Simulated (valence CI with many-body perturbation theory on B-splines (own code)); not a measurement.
# No LXXI: calculated level list

Level of theory: relativistic CI+MBPT: four valence electrons over a frozen Dirac-Fock core [Ar] 3d10, radial functions for each j: 11 s, 11 p, 10 d, 8 f, 5 g, 2 h, with the one-electron correlation potential Σ1 (screened to all orders), the two-electron term Σ2, the three-electron term Σ3, Breit, model QED; selected single and double excitations, second order for the rest, scaled by the run's own slope (own B-spline code, finite nucleus).

No measured spectrum was set against this ion. As an estimate, large intervals hold to a few tenths of a per cent, small ones and those within an open d or f shell to about a per cent. Among the levels kept, up to 610 cm⁻¹ of a level comes from second order outside the variational space, and about a tenth of that is noise between levels of different J, which matters for small intervals.

Levels 91 to 135 of 171, with energies above the lowest level, (4s^2 4p1/2^2) J=0. "Leading %" is the weight of the configuration and term that name the level; weights of strongly mixed levels are sums over their largest components and can fall short. In the jj column 3d3/2^4 stands for four electrons in 3d with j = 3/2. Lifetimes count E1, E2, E3, M1 and M2 decay at the calculated energies, and are blank where another channel may lead or the interval is too uncertain; long ones can be off by a factor of two.

```tsv
No.	Configuration	Term	J	E (eV)	Leading %	Lifetime	Leading jj	g
91	4s 4p 4d2	3D°	1	1816.4	27	58.7 fs	4s 4p1/2 4d3/2^2 (98 %)	0.951
92	4s 4p 4d2	3D°	1	1818.0	30	48.5 fs	4s 4p1/2 4d3/2^2 (96 %)	0.912
93	4s 4p 4d2	3D°	2	1822.6	28	37.6 fs	4s 4p1/2 4d3/2^2 (94 %)	1.135
94	4p3 4d	3F°	4	1837.0	48	197 fs	4p1/2^2 4p3/2 4d5/2 (92 %)	1.235
95	4s 4p3	3P°	2	1839.7	48	110 fs	4s 4p3/2^3 (95 %)	1.457
96	4p3 4d	3D°	2	1845.2	30	156 fs	4p1/2^2 4p3/2 4d5/2 (89 %)	1.223
97	4p3 4d	3D°	3	1858.8	41	154 fs	4p1/2^2 4p3/2 4d5/2 (89 %)	1.203
98	4s2 4d2	3F	4	1858.9	68	305 fs	4s^2 4d5/2^2 (91 %)	1.172
99	4s2 4d2	1D	2	1861.8	46	330 fs	4s^2 4d5/2^2 (95 %)	1.186
100	4s 4p3	1P°	1	1864.2	30	50.5 fs	4s 4p3/2^3 (88 %)	1.163
101	4p3 4d	3P°	1	1865.6	22	130 fs	4p1/2^2 4p3/2 4d5/2 (80 %)	1.082
102	4s2 4d2	1S	0	1875.1	63	328 fs	4s^2 4d5/2^2 (97 %)	
103	4s 4p 4d2	5G°	3	1888.4	27	542 fs	4s 4p1/2 4d3/2 4d5/2 (81 %)	1.089
104	4s 4p 4d2	5G°	4	1890.9	23	1.04 ps	4s 4p1/2 4d3/2 4d5/2 (78 %)	1.063
105	4s 4p 4d2	5D°	2	1891.8	24	561 fs	4s 4p1/2 4d3/2 4d5/2 (89 %)	1.187
106	4s 4p 4d2	5P°	1	1895.0	36	568 fs	4s 4p1/2 4d3/2 4d5/2 (96 %)	1.780
107	4s 4p 4d2	3H°	5	1901.4	23	3.05 ps	4s 4p1/2 4d3/2 4d5/2 (73 %)	1.098
108	4s 4p 4d2	3H°	4	1906.5	28	521 fs	4s 4p1/2 4d3/2 4d5/2 (83 %)	0.974
109	4s 4p2 4f	5G°	3	1909.9	17	429 fs	4s 4p1/2 4d3/2 4d5/2 (61 %)	1.031
110	4s 4p2 4f	5G°	2	1909.9	24	656 fs	4s 4p1/2 4p3/2 4f5/2 (70 %)	0.941
111	4s 4p2 4f	5G°	3	1911.3	20	429 fs	4s 4p1/2 4p3/2 4f5/2 (53 %)	1.008
112	4s 4p2 4f	5F°	1	1912.2	67	743 fs	4s 4p1/2 4p3/2 4f5/2 (91 %)	0.309
113	4s 4p2 4f	5G°	4	1916.5	23	163 fs	4s 4p1/2 4p3/2 4f5/2 (57 %)	1.160
114	4s 4p 4d2	5G°	2	1917.0	10	478 fs	4s 4p1/2 4d3/2 4d5/2 (72 %)	0.967
115	4s 4p 4d2	3D°	1	1919.5	44	441 fs	4s 4p1/2 4d3/2 4d5/2 (84 %)	0.893
116	4s 4p2 4f	3F°	3	1920.0	14	114 fs	4s 4p1/2 4d3/2 4d5/2 (54 %)	1.142
117	4s 4p2 4f	3G°	4	1920.0	32	236 fs	4s 4p1/2 4p3/2 4f5/2 (77 %)	1.102
118	4s 4p 4d2	3P°	0	1922.0	49	473 fs	4s 4p1/2 4d3/2 4d5/2 (96 %)	
119	4s 4p2 4f	3F°	2	1925.2	15	98.2 fs	4s 4p1/2 4d3/2 4d5/2 (59 %)	1.153
120	4s 4p 4d2	3G°	3	1931.8	12	62.8 fs	4s 4p1/2 4d3/2 4d5/2 (68 %)	1.064
121	4s 4p 4d2	5S°	2	1933.5	12	82.1 fs	4s 4p1/2 4d3/2 4d5/2 (59 %)	1.341
122	4s 4p2 4f	3F°	3	1934.4	16	109 fs	4s 4p1/2 4p3/2 4f5/2 (57 %)	1.136
123	4s 4p2 4f	5G°	5	1934.7	26	477 fs	4s 4p1/2 4p3/2 4f5/2 (63 %)	1.132
124	4s 4p2 4f	5D°	1	1934.9	30	404 fs	4s 4p1/2 4p3/2 4f5/2 (88 %)	1.114
125	4s 4p2 4f	3P°	0	1936.4	62	757 fs	4s 4p1/2 4p3/2 4f5/2 (98 %)	
126	4s 4p2 4f	5D°	4	1937.5	22	115 fs	4s 4p1/2 4p3/2 4f7/2 (34 %)	1.208
127	4s 4p2 4f	3D°	2	1939.5	18	81.7 fs	4s 4p1/2 4d3/2 4d5/2 (54 %)	1.094
128	4s 4p2 4f	3G°	3	1940.1	55	116 fs	4s 4p1/2 4p3/2 4f5/2 (81 %)	0.922
129	4s 4p2 4f	5F°	5	1944.0	50	1.27 ps	4s 4p1/2 4p3/2 4f7/2 (96 %)	1.296
130	4s 4p 4d2	1P°	1	1945.5	14	54.5 fs	4s 4p1/2 4d3/2 4d5/2 (80 %)	1.130
131	4s 4p2 4f	3F°	2	1946.9	31	81.2 fs	4s 4p1/2 4p3/2 4f5/2 (88 %)	0.810
132	4s 4p2 4f	3H°	4	1948.8	30	199 fs	4s 4p1/2 4p3/2 4f5/2 (53 %)	1.027
133	4s 4p2 4f	3D°	3	1948.8	41	443 fs	4s 4p1/2 4p3/2 4f7/2 (86 %)	1.186
134	4s 4p2 4f	3F°	2	1950.5	39	102 fs	4s 4p1/2 4p3/2 4f5/2 (68 %)	0.913
135	4s 4p2 4f	3G°	4	1951.9	35	184 fs	4s 4p1/2 4p3/2 4f7/2 (42 %)	1.161
```

Where two levels of one J and parity lie close, their mixing, g and order are uncertain.

The calculation behind this took 2.7 min on one thread of Arm Neoverse V1. The host was shared with other jobs, which can slow a run.
